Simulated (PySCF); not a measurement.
Molecule: SMILES C1=CN=CC(CO)=[N+]1C, [C₆H₉N₂O]+.

Cartesian coordinates in Å; atom numbers follow the order of the lines, from 1:
```xyz
18

C     0.5767    1.6565   -0.5249
N     0.6399    0.2510   -0.2136
C     1.7545   -0.4397   -0.4827
C     1.8308   -1.7855   -0.1594
N     0.8288   -2.4096    0.4318
C    -0.2653   -1.7263    0.6810
C    -0.4080   -0.3734    0.3555
C    -1.6950    0.3628    0.6060
O    -2.1386    0.9322   -0.6020
H    -0.2664    1.8485   -1.1912
H     1.5011    1.9853   -0.9927
H     0.4142    2.2318    0.3886
H     2.5756    0.0810   -0.9526
H     2.7130   -2.3702   -0.3769
H    -1.0730   -2.2677    1.1542
H    -2.4276   -0.3460    1.0076
H    -1.5204    1.1414    1.3691
H    -3.0488    1.2341   -0.5098
```

Total charge +1.

Frames of a GFN2-xTB Langevin trajectory at 600 K; GIAO PBE0/pcSseg-1 shieldings in PySCF 2.14, gas phase, non-relativistic; equivalent atoms averaged within each frame.

Scale: ¹³C (186.93 ppm), ¹H (31.72 ppm) vs TMS; NH3 for ¹⁵N (267.73 ppm); ¹⁷O (336.08 ppm) vs H2O (reference shieldings calculated alike). The references are static minima.

Task: How do the shifts (ppm) fluctuate along the trajectory?

Result: 
```tsv
time (fs)	C6	C7	C4	C3	C1	C8	N5	N2	O9	H15
250	171.2	155.2	154.9	145.3	57.6	56.9	434.8	260.1	2.5	10.17
425	169.7	162.4	169.7	141.6	58.8	72.7	452.4	243.2	15.2	10.18
625	149.0	171.0	147.4	137.2	57.6	69.8	397.1	250.3	20.8	8.27
800	164.9	146.0	168.2	144.1	41.2	68.2	409.4	233.6	30.9	10.29
1000	168.6	154.5	157.5	133.5	48.0	71.8	406.9	240.3	27.8	9.74
mean of frames	164.7	157.8	159.5	140.3	52.7	67.9	420.1	245.5	19.4	9.73
standard deviation	9.1	9.4	9.4	4.9	7.7	6.4	22.8	10.1	11.3	0.84
```

5 frames give an uncertainty of the mean of about the standard deviation over 2.2 at best, since frames this close in time may not be independent; classical motion lacks zero-point vibration, and the reference would need the same averaging.

Time and hardware: 4 timed runs behind this (PBE0/pcSseg-1 NMR shielding; inputs of 18 atoms) took 27 s of wall time each, on one thread of Arm Neoverse V1. The hosts were shared with other jobs.
